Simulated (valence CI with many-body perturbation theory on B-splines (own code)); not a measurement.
Results of a calculation; reference values are marked as such.
## Hs3+: what the settings do

Level of theory: relativistic CI+MBPT: five valence electrons over a frozen Dirac-Fock core [Rn] 5f14, radial functions for each j: 6 s, 6 p, 5 d, 5 f, 1 g, with the one-electron correlation potential Σ1 (screened to all orders), the two-electron term Σ2, the three-electron term Σ3, Breit, model QED; selected single and double excitations, second order for the rest, scaled by the run's own slope (own B-spline code, finite nucleus).

No measured spectrum was set against this ion. As an estimate, terms of the open shell hold to 2 to 4 % of their energy, and close levels can change places; different configurations can be misplaced against each other by 1,000 to 8,000 cm⁻¹. Among the levels kept, up to 1700 cm⁻¹ of a level comes from second order outside the variational space, and about a tenth of that is noise between levels of different J, which matters for small intervals. Only levels of the ground parity were solved; by the run's estimate the other parity begins above the list, which can be wrong where configurations are misplaced.

The reference run has the lowest level (6d3/2^4 7s) J=1/2 and an ionisation energy of 37.5728 eV. Its largest variational space holds 10000 state functions.

Levels are named by their leading jj configuration (3d3/2^4 stands for four electrons in 3d with j = 3/2), which in mixed levels can hold well under half, so a name can repeat and another be missing. Letters in brackets count levels of one name in rising energy.

Changed runs:
A. scale of Σ1 1 → 0
B. averaging of valence orbitals over low configurations on → off
C. core polarisation of operators on → off
D. Davidson tolerance 2e-05 → 0.03 (bad on purpose)

Excitation energies of the reference run in cm⁻¹, and shifts in cm⁻¹:

| Level | Reference | A | B | C | D |
| --- | --- | --- | --- | --- | --- |
| (6d3/2^4 6d5/2) J=5/2 | 5609 | +26 | +8.6 | 0 | -66 |
| (6d3/2^3 6d5/2 7s) J=3/2 [a] | 9195 | -1644 | +1.6 | 0 | -49 |
| (6d3/2^3 6d5/2 7s) J=5/2 | 15530 | -2375 | +5.2 | 0 | -123 |
| (6d3/2^3 6d5/2^2) J=5/2 [a] | 16650 | -887 | +8.6 | 0 | -97 |
| (6d3/2^3 6d5/2^2) J=3/2 | 18405 | -1812 | +1.9 | 0 | -84 |
| (6d3/2^3 6d5/2 7s) J=7/2 [a] | 18888 | -2519 | +1.7 | 0 | -114 |
| (6d3/2^3 6d5/2 7s) J=1/2 | 19284 | -1987 | +8.2 | 0 | -12 |
| (6d3/2^3 6d5/2 7s) J=9/2 | 20424 | -2314 | +3.5 | 0 | -101 |
| (6d3/2^3 6d5/2^2) J=5/2 [b] | 23652 | -1884 | +9.1 | 0 | -144 |
| (6d3/2^3 7s^2) J=3/2 | 23690 | -2264 | +0.4 | 0 | -92 |
| (6d3/2^3 6d5/2^2) J=7/2 | 24154 | -1494 | +6.7 | 0 | -111 |
| (6d3/2^3 6d5/2 7s) J=7/2 [b] | 25833 | -1948 | +5.8 | 0 | -120 |
| Ionisation energy (eV) | 37.5728 | -1.0243 | +0.0019 | 0 | +0.0031 |

No effect on these energies: C.

Run times: 5 timed runs behind this needed 1.7 to 1.9 min of wall time each (median 1.9 min), on one thread of Arm Neoverse V2. The hosts were shared with other jobs, which can slow a run.
